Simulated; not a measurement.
Consider the redistribution: `C=C([SiH3])[SiH2]O` + `BC(C)=O` → `C=C([SiH3])[SiH3]` + `BC(=O)CO`.

Program: an electronic-structure code. Geometries: PBE0-D4/def2-TZVP. ΔE: electronic, gas phase. CCSD(T)/CBS adds triple-zeta CCSD(T) − MP2 to the extrapolated MP2 energy (def2 sets, frozen cores). DFT in def2-TZVPP. Each species was taken in one conformer, which may not be the lowest. Close contacts that the SMILES don't draw, and that count in the energies: O···B 1.75 Å in `BC(C)=O`; O···B 1.73 Å in `BC(=O)CO`.

`C=C([SiH3])[SiH2]O`:

```xyz
13

C     0.239   -1.581   -0.071
C     0.139   -0.254   -0.206
Si    1.233    0.627   -1.433
Si   -1.093    0.675    0.838
O    -1.791   -0.292    1.977
H    -0.380   -2.137    0.632
H     0.936   -2.177   -0.657
H     2.148    1.572   -0.737
H     2.037   -0.374   -2.183
H     0.415    1.422   -2.390
H    -2.203    1.178   -0.007
H    -0.399    1.830    1.475
H    -1.281   -0.488    2.763
```

`BC(C)=O`:

```xyz
9

B     0.654   -1.429   -0.118
C    -0.145   -0.139   -0.014
C    -0.348    1.310    0.110
O    -1.042   -0.992   -0.095
H     0.999   -1.802   -1.198
H     0.981   -1.981    0.890
H     0.164    1.807   -0.719
H    -1.407    1.572    0.119
H     0.142    1.655    1.025
```

`C=C([SiH3])[SiH3]`:

```xyz
12

C     1.295    0.328   -0.959
C     0.242    0.061   -0.179
Si   -0.306   -1.708    0.046
Si   -0.653    1.464    0.664
H     1.655    1.343   -1.123
H     1.852   -0.454   -1.473
H    -1.711   -1.880   -0.414
H    -0.255   -2.089    1.484
H     0.586   -2.604   -0.737
H     0.005    2.751    0.313
H    -0.631    1.282    2.141
H    -2.078    1.503    0.238
```

`BC(=O)CO`:

Z-matrix (Å, degrees):
```
B
O 1 1.731
C 1 1.603 2 82.1
H 1 1.198 2 106.8 3 -118.4
H 1 1.204 2 106.3 3 115.7
C 2 1.467 1 90.8 3 -3.6
H 2 0.962 1 113.0 3 -117.8
O 3 1.198 1 140.0 2 -176.9
H 6 1.091 2 111.4 1 -114.3
H 6 1.090 2 109.0 1 123.1
```

```csv
species,B2PLYP energy (Eh)
`C=C([SiH3])[SiH2]O`,-734.97178
`BC(C)=O`,-179.17760
`C=C([SiH3])[SiH3]`,-659.70111
`BC(=O)CO`,-254.38147
```

(1) Work out ΔE.

Largest T1 diagnostic among the species: 0.017.

Answers

(1) ΔE = (-659.70111) + (-254.38147) − (-734.97178) − (-179.17760) = 0.06680 Eh = +1.82 eV. CCSD(T)/CBS gives +1.80 eV.

Wall times of runs on species here (9 to 13 atoms): PBE0-D4/def2-TZVPP single point (4 runs), 2 to 3.9 s each on 2 to 4 threads; PBE0-D4/def2-TZVP relaxation (4 runs), 15 to 45 s each on 2 to 4 threads; PBE0-D4/def2-TZVP vibrational analysis (2 runs), 78 s to 3.2 min each on 2 threads; CCSD(T)/def2-TZVPP single point (4 runs), 43 s to 3.3 min each on 2 to 4 threads. They ran on Arm Neoverse V1 or Arm Neoverse V2. The hosts were shared, and the program was a development build.
